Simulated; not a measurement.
I+, 52 electrons, occupied as [Kr] 4d10 5s2 5p3.5 4f0.5 (fractional occupations, a model configuration).

All-electron calculation, scalar-relativistic Kohn-Sham, RPBE, spin-polarised, spherical densities, finite nucleus; open shells are filled with parallel spins first (spin-orbit coupling, left out, can overturn this in heavy ions); Fermi nuclear charge, rms radius 4.75 fm. Program: a radial shooting solver on a logarithmic mesh with Libxc functionals.

Energy parts (eV):
| part | energy |
|---|---|
| total | -193632.827 |
| kinetic | 203237.734 |
| electron-nucleus | -467842.023 |
| Hartree | 75896.363 |
| exchange-correlation | -4924.901 |

Orbitals (lengths in bohr, moments of r in powers of bohr; r(max) is where P^2 peaks):
| orbital | occ. | eigenvalue (eV) | <r^4> | <1/r> | r(max) |
|---|---|---|---|---|---|
| 1s up | 1 | -32997.33 | 2.642e-06 | 56.84 | 0.01754 |
| 1s down | 1 | -32997.24 | 2.642e-06 | 56.84 | 0.01754 |
| 2s up | 1 | -5109.400 | 0.0004502 | 13.02 | 0.09911 |
| 2s down | 1 | -5109.362 | 0.0004502 | 13.02 | 0.09911 |
| 2p up | 3 | -4586.902 | 0.0003256 | 12.46 | 0.07949 |
| 2p down | 3 | -4586.827 | 0.0003256 | 12.46 | 0.07949 |
| 3s up | 1 | -1041.761 | 0.01931 | 4.669 | 0.2856 |
| 3s down | 1 | -1041.686 | 0.01930 | 4.669 | 0.2856 |
| 3p up | 3 | -872.4476 | 0.02029 | 4.438 | 0.2794 |
| 3p down | 3 | -872.3605 | 0.02029 | 4.438 | 0.2794 |
| 3d up | 5 | -619.0449 | 0.01773 | 4.200 | 0.2318 |
| 3d down | 5 | -618.9615 | 0.01773 | 4.200 | 0.2318 |
| 4s up | 1 | -193.7178 | 0.5630 | 1.886 | 0.6805 |
| 4s down | 1 | -193.5448 | 0.5619 | 1.885 | 0.6807 |
| 4p up | 3 | -140.6714 | 0.7785 | 1.726 | 0.7150 |
| 4p down | 3 | -140.4972 | 0.7736 | 1.727 | 0.7153 |
| 4d up | 5 | -63.3579 | 1.700 | 1.441 | 0.7781 |
| 4d down | 5 | -63.0642 | 1.643 | 1.446 | 0.7781 |
| 4f up | 0.5 | -2.1640 | 14470 | 0.1299 | 8.823 |
| 5s up | 1 | -30.0786 | 24.69 | 0.6818 | 1.694 |
| 5s down | 1 | -28.0045 | 24.86 | 0.6894 | 1.672 |
| 5p up | 3 | -18.9366 | 51.06 | 0.5685 | 1.963 |
| 5p down | 0.5 | -16.7754 | 56.56 | 0.5643 | 1.951 |

The highest occupied level is 4f up at -2.164 eV. Spin moment in Bohr magnetons: 3.

The run behind this took 0.45 s (wall time) on one thread of Arm Neoverse N1. The host was shared with other jobs, which can slow a run.
